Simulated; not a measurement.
`F[SiH](F)[SiH](Cl)Cl` + `C=C[SiH2]N` → `C=C[SiH2]N[SiH](Cl)Cl` + `F[SiH2]F`  (cleavage of the Si–Si bond)

Gas-phase electronic energies from the program, PBE0-D4/def2-TZVP geometries. CCSD(T)/CBS is the MP2 limit (def2-TZVPP, def2-QZVPP) plus CCSD(T) − MP2 in def2-TZVPP, frozen cores. This one scheme is used for every species. Functionals use def2-TZVPP. B3LYP here is the variant with VWN-RPA as its local correlation; programs differ in this. One conformer a species, not always the lowest.

| level | ΔE (kcal/mol) | difference from CCSD(T)/CBS |
| --- | --- | --- |
| B3LYP-D4 | -23.0 | 1.7 |
| ωB97X-V | -23.2 | 1.5 |
| B2PLYP | -23.3 | 1.4 |
| PBE | -17.0 | 7.7 |
| r2SCAN | -22.0 | 2.7 |
| B3LYP | -20.4 | 4.3 |
| SCS-MP2/def2-TZVPP | -26.9 | -2.2 |
| CCSD/def2-TZVPP | -25.1 | -0.4 |
| SCS-MP2/def2-QZVPP | -26.6 | -1.9 |
| MP2/CBS(def2) | -27.0 | -2.3 |
| CCSD(T)/CBS | -24.7 | 0 |

Largest T1 diagnostic among the species: 0.012.

The D4 term adds −2.6 kcal/mol with B3LYP and −1.6 kcal/mol with PBE0; it sums over pairs of atoms, weighted by their polarisabilities, and B3LYP, whose exchange is more repulsive, gets the larger term. From PBE to PBE0 (25 % exact exchange), in def2-TZVPP and without D4, ΔE moves by −2.3 kcal/mol.

CCSD(T)/CBS has its own doubt, a few kJ/mol and more with outer-core shells, so smaller differences from it don't rank the levels.

Wall times of runs on species here (5 to 14 atoms): PBE0-D4/def2-TZVPP single point (4 runs), 0.6 to 6.5 s each on 2 to 4 threads, plus one NVIDIA H100 GPU for one of the runs; PBE0-D4/def2-TZVP vibrational analysis (3 runs), 4.1 s to 5.3 min each on 2 to 4 threads. They ran on various AMD EPYC, Arm Neoverse and Intel Xeon processors (where recorded). Some hosts and some GPUs were shared with other jobs. The program was a development build.
